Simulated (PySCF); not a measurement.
Input for PySCF:
```python
from pyscf import gto, scf

mol = gto.Mole()
mol.atom = '''
    S    -0.00036152   -0.00213359    0.10390253
    H    -0.03847239    1.00861520   -0.81100328
    H     0.04425671   -0.97447779   -0.85143727
'''
mol.basis = 'def2-svp'
mol.charge = 1
mol.spin = 1
mol.verbose = 4
mol.build()

mf = scf.UHF(mol)
mf.kernel()
mf.analyze()
```

Q: What does this run give for the nuclear repulsion energy, <S^2>?

A: 
nuclear repulsion energy: 12.6825 Eh
<S^2>: 0.761

The nuclear repulsion energy follows from the geometry alone. <S^2> belongs to the state on which the SCF converged, which isn't shown to be the lowest.
